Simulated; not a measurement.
System: AlNH4, charge 0, singlet. AlNH4 (SMILES [NH2][AlH2]).
wB97X-D3(BJ)/def2-SVP geometry:
```xyz
6

N     -0.4766    -0.7496    -0.6850
Al     0.2768     0.4354     0.3978
H     -0.5956    -1.7365    -0.4792
H     -0.8542    -0.5438    -1.6045
H      0.8116    -0.0713     1.8015
H      0.3758     1.9388    -0.0950
```

Hartree-Fock and CCSD(T) correlation energies in hartree. Radicals and triplets start from unrestricted determinants; spin-orbit coupling is neglected. Correlated methods leave the cores frozen. No relativity.

```json
[
 {"basis": "cc-pV(T+d)Z", "X": "3", "E(HF)": "-298.75571", "E(corr, CCSD(T))": "-0.34198"},
 {"basis": "cc-pV(Q+d)Z", "X": "4", "E(HF)": "-298.76338", "E(corr, CCSD(T))": "-0.36067"},
 {"basis": "cc-pV(5+d)Z", "X": "5", "E(HF)": "-298.76513", "E(corr, CCSD(T))": "withheld"}
]
```

Fit E(corr) = E∞ + A/X³ to X = 3 and 4, predict X = 5, and compare with the run.

A = (-0.34198 - (-0.36067))/(1/27 - 1/64) = 0.8729; E∞ = -0.36067 - A/64 = -0.37431; at X = 5, E∞ + A/125 = -0.36733. The run gave -0.36670, 0.63 mEh above the prediction. The same form on X = 4 and 5 gives E∞ = -0.37303, 1.28 mEh above the first estimate.
